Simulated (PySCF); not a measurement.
Gas-phase reaction: 3 CH2FCF3 + 2 H2 = 4 CHF3 + 2 CH3

Method: PySCF energies plus ideal-gas RRHO corrections (1 bar). † marks an energy on the PBE0/def2-TZVP geometry and frequencies; other levels use their own. 6-31G* has spherical d functions here. Open shells (unrestricted): CH3 (multiplicity 2); the rest are closed-shell singlets. B3LYP is the form with VWN-RPA correlation.

PBE0/def2-SVP† gives ΔH°(298 K) = 226 kJ.

What do PBE0/def2-QZVP†, B3LYP/6-31G*, r2SCAN/def2-TZVP† give?

PBE0/def2-QZVP†: 204 kJ; B3LYP/6-31G*: 230 kJ; r2SCAN/def2-TZVP†: 202 kJ. For scale, ΔH°(298 K) is 226 kJ at this level, 242 kJ at ωB97M-V/def2-TZVP†, and runs from 62 to 385 kJ over the 20 levels computed.
